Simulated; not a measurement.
`S[SiH2]BCCl` + H₂ → `CB[SiH2]S` + HCl  (hydrogenolysis of a C–Cl bond)

Calculated with an electronic-structure code (gas phase, PBE0-D4/def2-TZVP geometries, no zero-point term in ΔE). CCSD(T)/CBS adds triple-zeta CCSD(T) − MP2 to the extrapolated MP2 energy (def2 sets, frozen cores). This one scheme is used for every species. DFT in def2-TZVPP. One conformer a species, not always the lowest. Close contacts that the SMILES don't draw, and that count in the energies: Cl···B 2.14 Å in `S[SiH2]BCCl`.

`S[SiH2]BCCl`:

```xyz
11

S    -1.220    2.063   -0.465
Si   -1.389   -0.085   -0.505
B     0.249   -0.985    0.232
C     1.298   -0.154    1.028
Cl    1.976   -0.111   -0.673
H    -0.132    2.100   -1.254
H    -1.741   -0.546   -1.877
H    -2.562   -0.347    0.376
H     0.400   -2.169    0.167
H     2.036   -0.638    1.661
H     1.086    0.874    1.310
```

H₂:

```xyz
2

H    -0.276    0.245    0.056
H     0.276   -0.245   -0.056
```

`CB[SiH2]S`:

Z-matrix (Å, degrees):
```
C
B 1 1.547
H 1 1.092 2 114.7
H 1 1.106 2 102.9 3 -113.9
H 1 1.091 2 116.2 3 130.8
Si 2 2.016 1 124.3 3 -153.4
H 2 1.201 1 119.2 3 30.3
S 6 2.149 2 108.6 1 1.6
H 6 1.492 2 110.1 1 122.4
H 6 1.492 2 111.0 1 -119.7
H 8 1.343 6 95.9 2 179.7
```

HCl:

```xyz
2

Cl   -0.388    0.048    0.506
H     0.388   -0.048   -0.506
```

```tsv
species	B2PLYP energy (Eh)
`S[SiH2]BCCl`	-1214.06749
H₂	-1.16991
`CB[SiH2]S`	-754.58081
HCl	-460.68739
```

Problem. Work out ΔE.

Solution. ΔE = (-754.58081) + (-460.68739) − (-1214.06749) − (-1.16991) = -0.03080 Eh = -80.9 kJ/mol. CCSD(T)/CBS gives -73.0 kJ/mol.

Largest T1 diagnostic among the species: 0.012.

In def2-TZVPP, CCSD(T) changes the Hartree–Fock value by +41.4 kJ/mol (the triples alone add +10.7 kJ/mol) and MP2 changes it by +50.7 kJ/mol. The D4 term adds +13.0 kJ/mol with B3LYP and +6.9 kJ/mol with PBE0; it sums over pairs of atoms, weighted by their polarisabilities, and B3LYP, whose exchange is more repulsive, gets the larger term.

B3LYP here is the variant with VWN-RPA as its local correlation; programs differ in this.

Wall times of runs on species here (2 to 11 atoms): PBE0-D4/def2-TZVP vibrational analysis (3 runs), 0.15 s to 2.7 min each on 2 threads; PBE0-D4/def2-TZVPP single point (4 runs), 0.05 to 4.4 s each on 2 to 4 threads; PBE0-D4/def2-TZVP relaxation (4 runs), 0.15 to 45 s each on 2 to 4 threads; CCSD(T)/def2-TZVPP single point (4 runs), 0.1 s to 6 min each on 2 to 4 threads. They ran on Arm Neoverse V1 or Arm Neoverse V2 (where recorded). Some hosts were shared, and the program was a development build.
